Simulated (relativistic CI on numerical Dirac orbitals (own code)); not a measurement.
**Calculated levels, Bk46+**

These numbers are calculated, not measured: Dirac-Coulomb-Breit CI, separate exchange-only KLI orbitals for each configuration, model QED (radiative potential, 1s self-energy scaled to tabulated hydrogen-like ionisation energies), unscaled Slater integrals (own radial code, finite nucleus).

CI space (outside the closed core [Ar] 3d10 4p6 4d10): 4s²4f⁵, 4s²4f⁴5s, 4s²4f⁴5p, 4s²4f³5s², 4s4f⁶, 4s²4f³5s5p, 4s²4f³5p², 4s²4f⁴6s. Levels of other configurations are missing.

| No. | Configuration | Term | J | E (cm⁻¹) | % | Next component (%) | Landé g |
| --- | --- | --- | --- | --- | --- | --- | --- |
| 41 | 4s²4f⁵ | ⁴G° | 5/2 | 369417 | 38 | 27 ⁶P° | 1.125 |
| 42 | 4s²4f⁵ | ⁴D° | 7/2 | 370252 | 23 | 18 ⁴F° | 1.109 |
| 43 | 4s²4f⁵ | ²H° | 11/2 | 374917 | 42 | 20 ⁴I° | 1.008 |
| 44 | 4s²4f⁵ | ²D° | 3/2 | 380297 | 26 | 18 ⁴F° | 1.282 |
| 45 | 4s²4f⁵ | ⁴H° | 7/2 | 380698 | 25 | 22 ²G° | 0.966 |
| 46 | 4s²4f⁵ | ²H° | 11/2 | 388356 | 28 | 23 ⁴H° | 1.058 |
| 47 | 4s²4f⁵ | ⁴F° | 9/2 | 388846 | 26 | 21 ²G° | 1.042 |
| 48 | 4s²4f⁵ | ²D° | 5/2 | 393083 | 34 | 31 ⁴F° | 1.196 |
| 49 | 4s²4f⁵ | ⁴G° | 7/2 | 393640 | 31 | 22 ²F° | 1.117 |
| 50 | 4s²4f⁵ | ²I° | 13/2 | 396958 | 31 | 22 ⁴H° | 1.048 |
| 51 | 4s²4f⁵ | ⁶H° | 13/2 | 417829 | 35 | 15 ⁴L° | 1.092 |
| 52 | 4s²4f⁵ | ⁴D° | 3/2 | 419189 | 37 | 18 ⁴F° | 1.142 |
| 53 | 4s²4f⁵ | ⁶H° | 15/2 | 421942 | 36 | 22 ⁴M° | 1.091 |
| 54 | 4s²4f⁵ | ⁴P° | 1/2 | 422356 | 54 | 32 ⁴D° | 1.517 |
| 55 | 4s²4f⁵ | ⁴I° | 11/2 | 422441 | 29 | 20 ⁶H° | 1.064 |
| 56 | 4s²4f⁵ | ⁴G° | 9/2 | 424140 | 23 | 21 ²H° | 1.029 |
| 57 | 4s²4f⁵ | ⁶P° | 7/2 | 432022 | 31 | 19 ²G° | 1.200 |
| 58 | 4s²4f⁵ | ⁴K° | 17/2 | 436986 | 54 | 23 ⁴M° | 1.087 |
| 59 | 4s²4f⁵ | ⁴G° | 5/2 | 443942 | 38 | 32 ⁴F° | 0.872 |
| 60 | 4s²4f⁵ | ⁴H° | 7/2 | 448121 | 33 | 19 ⁶F° | 1.026 |
| 61 | 4s²4f⁵ | ²K° | 13/2 | 451565 | 22 | 21 ⁴H° | 1.054 |
| 62 | 4s²4f⁵ | ²G° | 9/2 | 452540 | 33 | 20 ⁴H° | 1.079 |
| 63 | 4s²4f⁵ | ⁴M° | 19/2 | 452904 | 59 | 27 ²M° | 1.040 |
| 64 | 4s²4f⁵ | ⁴H° | 11/2 | 453833 | 18 | 16 ²H° | 1.088 |
| 65 | 4s²4f⁵ | ⁴K° | 15/2 | 457215 | 49 | 21 ⁴L° | 1.060 |
| 66 | 4s²4f⁵ | ²H° | 9/2 | 462356 | 23 | 22 ⁴G° | 1.067 |
| 67 | 4s²4f⁵ | ⁴K° | 17/2 | 463390 | 31 | 22 ²M° | 1.057 |
| 68 | 4s²4f⁵ | ⁴M° | 21/2 | 465519 | 52 | 48 ²O° | 1.046 |
| 69 | 4s²4f⁵ | ⁴D° | 3/2 | 469019 | 32 | 16 ⁴F° | 1.092 |
| 70 | 4s²4f⁵ | ⁴L° | 19/2 | 469047 | 52 | 36 ²N° | 1.065 |
| 71 | 4s²4f⁵ | ⁴I° | 9/2 | 470214 | 26 | 25 ⁴G° | 1.041 |
| 72 | 4s²4f⁵ | ⁴P° | 1/2 | 473085 | 63 | 24 ⁴D° | 1.640 |
| 73 | 4s²4f⁵ | ⁴D° | 7/2 | 474267 | 33 | 22 ⁴F° | 1.175 |
| 74 | 4s²4f⁵ | ⁴D° | 5/2 | 477119 | 25 | 19 ⁴G° | 1.083 |
| 75 | 4s²4f⁵ | ⁴H° | 11/2 | 480681 | 27 | 24 ⁴G° | 1.095 |
| 76 | 4s²4f⁵ | ²L° | 17/2 | 484069 | 42 | 39 ²M° | 1.015 |
| 77 | 4s²4f⁵ | ⁴D° | 5/2 | 484382 | 20 | 20 ⁴F° | 1.217 |
| 78 | 4s²4f⁵ | ⁴K° | 15/2 | 484801 | 34 | 26 ⁴I° | 1.075 |
| 79 | 4s²4f⁵ | ²K° | 13/2 | 487832 | 38 | 31 ⁴H° | 1.065 |
| 80 | 4s²4f⁵ | ²I° | 13/2 | 488273 | 33 | 30 ⁴H° | 1.073 |
| 81 | 4s²4f⁵ | ⁴G° | 11/2 | 491954 | 22 | 19 ²H° | 1.094 |
| 82 | 4s²4f⁵ | ⁴H° | 9/2 | 495588 | 26 | 23 ²G° | 1.110 |
| 83 | 4s²4f⁵ | ⁴H° | 7/2 | 496419 | 34 | 33 ⁴F° | 0.964 |
| 84 | 4s²4f⁵ | ²H° | 11/2 | 496718 | 25 | 23 ²I° | 1.069 |
| 85 | 4s²4f⁵ | ⁴G° | 5/2 | 497874 | 23 | 21 ⁴D° | 1.070 |

Energies count from the lowest computed level; ° marks odd parity.

The mean weight of the leading LS term, summed over parents, in these 45 levels is 34 %, and that of the leading jj configuration (from the same eigenvectors) 75 %, so jj coupling describes them better and the LS labels are nominal.

At this charge energies of transitions that change n are usually good to better than 1 %, and those within a shell (Δn = 0) to a few per cent.

LS names give the leading component of a level, which can be under half, so a name can repeat, a term be missing and a line seem to break the LS rules.

The run behind this took 1.3 s (wall time) on one thread (processor not recorded).
